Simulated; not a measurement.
Calculated with an electronic-structure code (gas phase, PBE0-D4/def2-TZVP geometries, no zero-point term in ΔE). CBS: MP2 limit from def2 TZ/QZ plus the TZ coupled-cluster correction, frozen cores. This one scheme is used for every species. Functionals use def2-TZVPP. Each species was taken in one conformer, which may not be the lowest.

`CCB(S)O[SiH3]` + H₂O → `CCB(O)S` + silanol  (formal hydrolysis of a B–O bond)

`CCB(S)O[SiH3]`:

Cartesian coordinates in Å:
```
C 0.767 -1.247 -1.566
C -0.392 -1.361 -0.584
B -0.546 -0.149 0.406
S -1.868 -0.110 1.670
O 0.309 0.901 0.337
Si 0.573 2.346 1.086
H 1.722 -1.167 -1.042
H 0.820 -2.115 -2.226
H 0.670 -0.357 -2.191
H -0.301 -2.279 0.010
H -1.340 -1.479 -1.126
H -2.404 -1.295 1.341
H -0.377 2.545 2.209
H 0.401 3.421 0.081
H 1.965 2.346 1.595
```

H₂O:

```xyz
3

O    -0.241   -0.035   -0.304
H     0.132   -0.740    0.229
H     0.109    0.775    0.074
```

`CCB(O)S`:

```xyz
12

C     0.880   -0.384    1.334
C     0.670    0.113   -0.091
B    -0.821    0.115   -0.583
O    -1.801   -0.313    0.256
S    -1.296    0.678   -2.257
H     0.330    0.228    2.052
H     1.936   -0.362    1.614
H     0.524   -1.410    1.452
H     1.067    1.130   -0.202
H     1.259   -0.489   -0.795
H    -2.689   -0.286   -0.107
H    -0.059    0.982   -2.675
```

`O[SiH3]`:

Cartesian coordinates in Å:
```
O 0.942 0.581 0.646
Si -0.377 -0.086 -0.082
H 1.806 0.346 0.308
H -0.456 0.283 -1.522
H -1.554 0.449 0.640
H -0.361 -1.573 0.009
```

| level | ΔE (kJ/mol) |
| --- | --- |
| r2SCAN-D4 | -1.8 |
| SCS-MP2/def2-TZVPP | 1.2 |
| SCS-MP2/def2-QZVPP | 2.9 |
| MP2/CBS(def2) | 5.2 |

Question: What does CCSD(T)/CBS give? (Best estimate.)

Answer: the program gave: +4.8 kJ/mol. The listed levels differ from it by -6.6, -3.6, -1.9, 0.4 kJ/mol.

Largest T1 diagnostic among the species: 0.012.

In def2-TZVPP, CCSD(T) changes the Hartree–Fock value by +4.2 kJ/mol (the triples alone add +0.7 kJ/mol) and MP2 changes it by +4.7 kJ/mol. The D4 term adds +9.7 kJ/mol with B3LYP and +5.7 kJ/mol with PBE0; it sums over pairs of atoms, weighted by their polarisabilities, and B3LYP, whose exchange is more repulsive, gets the larger term.

B3LYP here is the variant with VWN-RPA as its local correlation; programs differ in this.

CCSD(T)/CBS has its own doubt, a few kJ/mol and more with outer-core shells, so smaller differences from it don't rank the levels.

Wall-clock times of runs on species here (3 to 15 atoms): CCSD(T)/def2-QZVPP single point, 1.4 s on 2 threads; r2SCAN-D4/def2-TZVPP single point (4 runs), 0.45 to 5.5 s each on 2 to 4 threads, plus one NVIDIA H100 GPU for one of the runs; CCSD(T)/def2-TZVPP single point (4 runs), 0.3 s to 3.1 min each on 2 to 4 threads, plus one NVIDIA H100 GPU for one of the runs; PBE0-D4/def2-TZVP vibrational analysis (3 runs), 0.8 s to 3 min each on 2 to 4 threads. They ran on AMD EPYC 7R13 or Arm Neoverse V1 (where recorded). Some hosts and some GPUs were shared with other jobs. The program was a development build.
